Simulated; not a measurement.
# A basis-limit estimate, worked out

An elementary step of CH12N2Si, closed shell (CH₆Si ([CH3][SiH3]) + NH₃ + NH₃ → CH₇NSi ([CH3][SiH2][NH2]) + NH₃ + H₂; Si–H, H–N, H–N broken or loosened, Si–N, H–H, H–N formed or tightened). “Start” and “end” are the PBE0-D4/def2-TZVP structures reached by relaxing down either side of its saddle point, with the molecules still in contact.

Program: an electronic-structure code. Basis: def2-TZVPP and def2-QZVPP. Cores are frozen in the correlated methods.

Energies in eV:

| quantity | end | start |
| --- | --- | --- |
| Hartree–Fock, triple zeta (X = 3) | -12048.37643 | -12048.26226 |
| Hartree–Fock, quadruple zeta (X = 4) | -12048.85662 | -12048.72655 |
| MP2 correlation, X = 3 | -21.79459 | -21.68250 |
| MP2 correlation, X = 4 | -23.28323 | -23.15878 |
| CCSD(T) correlation, X = 3 | -24.19065 | -24.14660 |

(1) Work out the step energy at the basis limit: extrapolate Hartree–Fock as E(X) = E∞ + A exp(−7.88 √X) and the MP2 correlation as E(X) = E∞ + B X^−2.97 (the exponents that Neese and Valeev fitted for def2-TZVPP and QZVPP), then add CCSD(T) − MP2 in triple zeta.

No T1 diagnostic of these runs exceeds 0.011.

Results:

(1) Each step is linear, so take the differences first (end − start): Hartree–Fock -0.11417 (X = 3) and -0.13007 (X = 4); MP2 correlation -0.11209 and -0.12445; CCSD(T) correlation -0.04405.
Two points give E∞ = E(4) + w [E(4) − E(3)], with w = 1/(exp(7.88 (2 − √3)) − 1) = 0.1377 for Hartree–Fock and w = 1/((4/3)^2.97 − 1) = 0.7407 for the correlation.
Hartree–Fock: -0.13007 + 0.1377 × (-0.01590) = -0.1323 eV.
MP2 correlation: -0.12445 + 0.7407 × (-0.01236) = -0.1336 eV.
CCSD(T) − MP2: -0.04405 − (-0.11209) = 0.0680 eV.
Sum: -0.1323 + (-0.1336) + 0.0680 = -0.1979 eV, or -4.56 kcal/mol. Plain CCSD(T) in triple zeta gives -0.1582 eV, so the larger basis shifts the result by -0.0397 eV.

Labels in which every atom is bracketed show which atoms are joined, not bond orders.

For scale, one of the runs: CCSD(T)/def2-TZVPP, 303 basis functions, launched by `dft run in.yaml --threads 8 --pin off --events-out ev --progress --plain --max-ram 19148MiB`. Time: 2.6 min of wall clock on 8 CPU threads of an Arm Neoverse V1; the host was shared. Peak host memory: 11 GiB.
